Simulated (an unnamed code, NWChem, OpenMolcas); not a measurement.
**Abstraction of Br: C2H3BrF2 + C2H5Si → C2H3F2 + C2H5BrSi**

Gas-phase species: C2H3BrF2 (2-bromo-1,1-difluoroethane) `FC(F)CBr`, singlet; C2H5Si `C=C[SiH2]`, doublet; C2H3F2 `[CH2]C(F)F`, doublet; C2H5BrSi `C=C[SiH2]Br`, singlet. A radical takes Br: the energy is the difference in strength between the C–Br bond broken and the Si–Br bond made.

Shapes, held fixed at every level: PBE0-D4/def2-TZVP. Flexible molecules stand in one conformer, not always the lowest. Programs: unnamed code, NWChem 7.3.0, OpenMolcas 26.06. A level may come from different programs for different species; with the same settings they agree closely. Electronic energies: no zero-point or thermal term.

Problem. Estimate ΔE of this reaction.

Solution. B2PLYP/def2-TZVPP gives ΔE = -97.7 kJ/mol; the levels span -128.0 to -77.7. The median of the levels is -96.9. No measured value is set beside it here. Spin contamination: C2H5Si (⟨S²⟩ up to 0.90). Open shells run unrestricted. Relativity is left out for Br. Outer-core shells of Br are correlated, in sets that cover them unevenly.

```csv
level,kind,ΔE (kJ/mol)
HF/def2-TZVPP,Hartree–Fock,-128.0
PBE-D4/def2-TZVPP,GGA,-77.7
r2SCAN-D4/def2-TZVPP,meta-GGA,-96.6
B3LYP/6-31G* (Cartesian functions),global hybrid,-82.1
B3LYP-D4/def2-TZVPP,global hybrid,-93.4
wB97M-V/def2-TZVPP,range-separated hybrid,-99.3
wB97X-V/def2-TZVPP,range-separated hybrid,-97.2
B2PLYP/def2-TZVPP,double hybrid,-97.7
```

The unnamed code was a development build.
